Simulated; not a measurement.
Two isomers of C2H6BN: A = `CC1BN1`, B = `B/C=N/C`.

Gas-phase electronic energies from the program, PBE0-D4/def2-TZVP geometries. CCSD(T)/CBS is the MP2 limit (def2-TZVPP, def2-QZVPP) plus CCSD(T) − MP2 in def2-TZVPP, frozen cores. Functionals use def2-TZVPP.

Problem. Which isomer does CCSD(T)/CBS put lower? Give the gap. (Best estimate.)

Solution. The program gave: A, by 19.1 kcal/mol.

Problem. Give E(B) − E(A) in kcal/mol with BLYP-D4, LDA (SPW92), r2SCAN-D4, ωB97M-V, HF/def2-TZVPP, B2PLYP, PBE0-D4. (An estimate is asked.)

Solution. The program gave: BLYP-D4 15.3, LDA (SPW92) 29.0, r2SCAN-D4 21.1, ωB97M-V 21.1, HF/def2-TZVPP 11.2, B2PLYP 17.7, PBE0-D4 22.9. None reverses the order clearly.

Problem. Does the order hold for the free energy at 298.15 K (harmonic terms from PBE0-D4)? (Best estimate.)

Solution. The program gave: Yes: G(B) − G(A) = +16.7 kcal/mol.

Largest T1 diagnostic: 0.013.

From r2SCAN to r2SCAN0 (25 % exact exchange), in def2-TZVPP and without D4, E(B) − E(A) moves by +1.5 kcal/mol. In def2-TZVPP, CCSD(T) changes the Hartree–Fock value by +6.5 kcal/mol (the triples alone add +0.1 kcal/mol) and MP2 changes it by +9.9 kcal/mol.

Wall-clock times of runs on species here (10 atoms): BLYP-D4/def2-TZVPP single point (2 runs), 2 to 2.3 s each; PBE0-D4/def2-TZVP vibrational analysis (2 runs), 92 s to 2.2 min each. They ran on 2 threads of Arm Neoverse V1 or Arm Neoverse V2. The hosts were shared, and the program was a development build.
